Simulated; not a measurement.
Species: Zr4+. Configuration: [Ar] 3d10 4s2 4p4 4f2 (not the ground configuration). Calculated with a radial shooting solver on a logarithmic mesh with Libxc functionals: Dirac Kohn-Sham, revPBE, spin-unpolarised, spherical densities, finite nucleus; open shells are shared between the two j in proportion to 2j + 1; Fermi nuclear charge, rms radius 4.2694 fm.

Unscreened Slater integrals over Kohn-Sham orbitals (cm^-1). Large and small components are both included. Empty in this configuration: 4d3/2.

\begin{tabular}{lr}
integral & value \\ \hline
F0(4f7/2,4f7/2) & 75560 \\
F2(4f7/2,4f7/2) & 38238 \\
F4(4f7/2,4f7/2) & 24548 \\
F6(4f7/2,4f7/2) & 17836 \\
F0(4f7/2,4f5/2) & 75579 \\
F2(4f7/2,4f5/2) & 38244 \\
F4(4f7/2,4f5/2) & 24551 \\
G2(4f7/2,4f5/2) & 38238 \\
G4(4f7/2,4f5/2) & 24547 \\
G6(4f7/2,4f5/2) & 17835 \\
F0(4f7/2,4p3/2) & 94983 \\
F2(4f7/2,4p3/2) & 36360 \\
G2(4f7/2,4p3/2) & 26795 \\
G4(4f7/2,4p3/2) & 17834 \\
F0(4f7/2,4p1/2) & 95245 \\
G4(4f7/2,4p1/2) & 17353 \\
F0(4f7/2,4d3/2) & 91114 \\
F2(4f7/2,4d3/2) & 40038 \\
G3(4f7/2,4d3/2) & 27500 \\
G5(4f7/2,4d3/2) & 19185 \\
F0(4f5/2,4f5/2) & 75597 \\
F2(4f5/2,4f5/2) & 38250 \\
F4(4f5/2,4f5/2) & 24554 \\
F0(4f5/2,4p3/2) & 95028 \\
F2(4f5/2,4p3/2) & 36395 \\
G2(4f5/2,4p3/2) & 26826 \\
G4(4f5/2,4p3/2) & 17855 \\
F0(4f5/2,4p1/2) & 95290 \\
G2(4f5/2,4p1/2) & 26135 \\
F0(4f5/2,4d3/2) & 91152 \\
F2(4f5/2,4d3/2) & 40065 \\
G1(4f5/2,4d3/2) & 45566 \\
G3(4f5/2,4d3/2) & 27530 \\
F0(4p3/2,4p3/2) & 154770 \\
F2(4p3/2,4p3/2) & 82241 \\
F0(4p3/2,4p1/2) & 156180 \\
G2(4p3/2,4p1/2) & 82854 \\
F0(4p3/2,4d3/2) & 138120 \\
F2(4p3/2,4d3/2) & 70097 \\
G1(4p3/2,4d3/2) & 87940 \\
G3(4p3/2,4d3/2) & 54427 \\
F0(4p1/2,4p1/2) & 157640 \\
F0(4p1/2,4d3/2) & 139070 \\
G1(4p1/2,4d3/2) & 87389 \\
F0(4d3/2,4d3/2) & 126200 \\
F2(4d3/2,4d3/2) & 65194 \\
\end{tabular}

Cost: the calculation behind this took 0.11 s of wall time on one thread (processor not recorded).
